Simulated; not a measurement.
All-electron atom: Ta3+ in [Kr] 4d10 4f14 5s1.75 5p6 5d2.25 (fractional occupations, a model configuration). All-electron calculation, non-relativistic Kohn-Sham, XLYP, spin-polarised, spherical densities, point nucleus; open shells are filled with parallel spins first (spin-orbit coupling, left out, can overturn this in heavy ions); relativity is left out, which matters for an element this heavy. Program: a radial shooting solver on a logarithmic mesh with Libxc functionals.

Radial electron density D(r) = 4 pi r^2 rho(r):

| r (bohr) | D(r) (e/bohr) | spin D(r) |
|---|---|---|
| 0.0006863 | 1.491 | 0.000152 |
| 0.0007926 | 1.957 | 0.000199 |
| 0.0009154 | 2.564 | 0.000261 |
| 0.001057 | 3.350 | 0.000341 |
| 0.001221 | 4.363 | 0.000444 |
| 0.00141 | 5.660 | 0.000576 |
| 0.001628 | 7.313 | 0.000743 |
| 0.001881 | 9.401 | 0.000953 |
| 0.002189 | 12.18 | 0.00123 |
| 0.002528 | 15.46 | 0.00156 |
| 0.00292 | 19.48 | 0.00196 |
| 0.003372 | 24.32 | 0.00243 |
| 0.003895 | 30.06 | 0.00298 |
| 0.004498 | 36.73 | 0.00361 |
| 0.005195 | 44.28 | 0.00429 |
| 0.005999 | 52.56 | 0.00500 |
| 0.006928 | 61.31 | 0.00567 |
| 0.008001 | 70.09 | 0.00624 |
| 0.009241 | 78.34 | 0.00660 |
| 0.01067 | 85.39 | 0.00662 |
| 0.01232 | 90.54 | 0.00620 |
| 0.01423 | 93.27 | 0.00526 |
| 0.01644 | 93.39 | 0.00382 |
| 0.01898 | 91.32 | 0.00207 |
| 0.0221 | 87.96 | 0.000355 |
| 0.02552 | 85.50 | -0.000392 |
| 0.02948 | 85.76 | 0.000678 |
| 0.03404 | 90.29 | 0.00458 |
| 0.03932 | 99.32 | 0.0121 |
| 0.0454 | 111.2 | 0.0234 |
| 0.05244 | 122.4 | 0.0380 |
| 0.06056 | 128.8 | 0.0546 |
| 0.06994 | 127.7 | 0.0721 |
| 0.08077 | 119.9 | 0.0901 |
| 0.09328 | 109.9 | 0.109 |
| 0.1077 | 104.1 | 0.126 |
| 0.1244 | 106.2 | 0.136 |
| 0.1437 | 113.7 | 0.125 |
| 0.1659 | 118.4 | 0.0860 |
| 0.1916 | 112.2 | 0.0261 |
| 0.2231 | 93.43 | -0.0200 |
| 0.2577 | 73.45 | 0.00281 |
| 0.2976 | 62.56 | 0.107 |
| 0.3436 | 64.19 | 0.243 |
| 0.3969 | 71.22 | 0.310 |
| 0.4583 | 72.93 | 0.242 |
| 0.5293 | 64.36 | 0.0815 |
| 0.6113 | 48.98 | -0.0284 |
| 0.706 | 33.73 | 0.0550 |
| 0.8153 | 23.17 | 0.376 |
| 0.9416 | 17.47 | 0.855 |
| 1.087 | 14.34 | 1.34 |
| 1.256 | 11.64 | 1.66 |
| 1.45 | 8.650 | 1.73 |
| 1.675 | 5.702 | 1.57 |
| 1.935 | 3.324 | 1.24 |
| 2.252 | 1.664 | 0.839 |
| 2.601 | 0.7786 | 0.500 |
| 3.004 | 0.3290 | 0.254 |
| 3.469 | 0.1230 | 0.108 |
| 4.006 | 0.03923 | 0.0370 |
| 4.627 | 0.01005 | 0.00983 |
| 5.343 | 0.001933 | 0.00192 |
| 6.171 | 0.0002672 | 0.000267 |

D(r) has 4 maxima, at r = 0.0154, 0.0640, 0.166, 0.437 bohr, and minima at 0.0272, 0.111, 0.312 bohr, inside which lie 1.95, 11.42, 30.19 electrons.

The calculation behind this took 0.23 s (wall time) on one thread (processor not recorded).
